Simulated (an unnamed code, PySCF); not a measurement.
C₂H₈O₂Sn (SMILES [CH3][Sn]([CH3])([OH])[OH]), singlet, at a GFN2-xTB geometry (such geometries of metal compounds can be far from the true shape) (all electrons, no relativity), with bond 7-1 at 1.8 times its length. Base run: PySCF with CASSCF(6,6)/STO-3G.

Here is a job for PySCF.
```python
from pyscf import gto, scf, mcscf
import numpy

mol = gto.Mole()
mol.atom = '''
    C    -1.913436   -1.099905    0.005601
    Sn   -0.000330   -0.040314   -0.002349
    C     1.891921   -1.136402    0.013777
    O     0.009169    1.350577    1.430121
    O     0.015652    1.154354   -1.560993
    H    -2.693613   -0.400117    0.283470
    H    -1.868075   -2.581531    1.273878
    H    -2.102125   -1.477021   -0.991537
    H     2.680211   -0.459193    0.322932
    H     2.091160   -1.491964   -0.989255
    H     1.838292   -1.976328    0.696628
    H    -0.001419    1.042714    2.333257
    H     0.022734    2.079038   -1.317559
'''
mol.basis = 'sto-3g'
mol.charge = 0
mol.spin = 0
mol.verbose = 3
mol.build()

mf = scf.RHF(mol)
mf.kernel()
mc = mcscf.CASSCF(mf, 6, 6)
mc.fix_spin_(ss=0.0)
mc.kernel()
occ = numpy.linalg.eigvalsh(mc.fcisolver.make_rdm1(mc.ci, mc.ncas, mc.nelecas))[::-1]
ss = mc.fcisolver.spin_square(mc.ci, mc.ncas, mc.nelecas)[0]
print('natural occupations', occ.round(4), ' <S^2>', round(ss, 4))
```

Programs used: unnamed code, PySCF; a row that names a program was run with it.

Each row names what was changed in the base input (with any setting that the change needs).

| change | ΔE vs base (mEh) | natural occupations | <S^2> of the state |
|---|---|---|---|
| base | 0.000 | 1.97 1.96 1.74 0.26 0.04 0.02 | 0.00 |
| conv_tol = 1e-5 | 0.000 | 1.97 1.96 1.74 0.26 0.04 0.02 | 0.00 |
| code = unnamed; correction = SC-NEVPT2, all electrons | (withheld) | - | - |
| start = MP2 natural orbitals | 0.000 | 1.97 1.96 1.74 0.26 0.04 0.02 | 0.00 |
| solver = newton | 0.000 | 1.97 1.96 1.74 0.26 0.04 0.02 | 0.00 |
| orbitals = fixed (CASCI); correction = SC-NEVPT2 | -164.8 | 2.00 1.99 1.85 0.15 0.01 0.00 | 0.00 |
| active space = 6 electrons, 4 orbitals | 34.194 | 2.00 2.00 1.73 0.27 | 0.00 |
| state_average = 2 states | (withheld) | - | - |
| active space = 10 electrons, 8 orbitals | -2.563 | 2.00 2.00 1.97 1.96 1.74 0.26 0.04 0.03 | 0.00 |
| active space = 2 electrons, 3 orbitals | 34.449 | 1.73 0.27 0.00 | 0.00 |
| code = unnamed | (withheld) | - | - |

Problem. Fill in the missing entries.

Solution. 
- code = unnamed; correction = SC-NEVPT2, all electrons, ΔE vs base (mEh): -170.5
- state_average = 2 states, ΔE vs base (mEh): 4.585
- code = unnamed, ΔE vs base (mEh): -10.018

Active orbitals are taken around the Fermi level unless the row says otherwise; CASSCF can end in different local minima, and two programs can end on different orbitals. State-averaged rows give the lowest state.
